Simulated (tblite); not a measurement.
Problem. Give a GFN2-xTB geometry of InChI=1S/C7H11S/c1-4-7(8)5-6(2)3/h6-8H,5H2,2-3H3/t7-/m1/s1. (Doublet state.)

Solution. 
```xyz
19
C7H11S angstrom
C      2.1006    2.3674   -1.0424
C      1.9701    1.2169   -0.7380
C      1.6859   -0.1753   -0.3851
S      3.1956   -0.9081    0.3449
C      0.4966   -0.2802    0.5626
C     -0.8055    0.2567   -0.0447
C     -1.8798    0.3092    1.0398
C     -1.2786   -0.6001   -1.2166
H      1.5292   -0.7550   -1.2981
H      3.1749   -0.1867    1.4672
H      0.3621   -1.3287    0.8423
H      0.7207    0.2874    1.4703
H     -0.6208    1.2739   -0.4061
H     -1.5678    0.9512    1.8604
H     -2.0720   -0.6865    1.4343
H     -2.8089    0.7018    0.6346
H     -0.5823   -0.5489   -2.0501
H     -1.3856   -1.6400   -0.9128
H     -2.2440   -0.2459   -1.5699
```

Any rigid rotation of these coordinates is as good. Atoms count from 1 in this order. Of the pairs four or more bonds apart, C2···H13 is among the closest relative to their van der Waals radii: 2.61 Å, 90 % of the sum of Bondi's values. The 6 C–C bonds span 1.197 Å (C1≡C2, drawn triple) to 1.534 Å (C5–C6, drawn single), a spread of 0.337 Å.

Bonds between heavy atoms (Å): C1≡C2 1.197, C2–C3 1.464, C3–S4 1.830, C3–C5 1.524, C5–C6 1.534, C6–C7 1.527, C6–C8 1.527.

The geometry is computed with GFN2-xTB (gas phase). This method treats the open shell by occupation alone, without spin polarisation.

Point group: C1 (no symmetry element, even within 0.4 Å). Its GFN2-xTB frequencies are all real (lowest 30 cm⁻¹). Torsions: C2–C3–S4–H 69°, C2–C3–C5–C6 62°, C3–C5–C6–C7 -171°. 3 starts were optimised and ended at 0.00, 0.01 and 1.16 kcal/mol (GFN2-xTB); the lowest of these is shown.

Hardware: Arm Neoverse V2, one thread, shared host. Cost: 0.53 s wall. These figures are those of the optimisation.

One conformer stands for the species.
